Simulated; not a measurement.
`[CH3][Zn][O][AlH][NH2]`. Charge 0, multiplicity 1.

```xyz
11

C    -1.882   -2.402    1.172
Zn   -0.838   -0.944    0.494
O     0.138    0.379   -0.131
Al    0.734    1.848   -0.665
N     2.398    1.980   -1.248
H    -1.408   -2.837    2.054
H    -1.987   -3.185    0.418
H    -2.881   -2.061    1.453
H    -0.149    3.161   -0.671
H     3.063    1.226   -1.297
H     2.811    2.836   -1.580
```

Question: List the harmonic frequencies (cm⁻¹, unscaled) at PBE0-D4/def2-TZVP. (Best estimate.)

Answer: The calculation gave: 8i, 20, 42, 140, 156, 205, 371, 381, 400, 517, 586, 601, 715, 715, 740, 820, 1053, 1210, 1450, 1450, 1562, 1930, 3056, 3143, 3143, 3611, 3704.

Wall time of a run on this molecule: PBE0-D4/def2-TZVP vibrational analysis, 2.6 min. It ran on 4 threads of AMD EPYC 7B13. Shared host; development build.
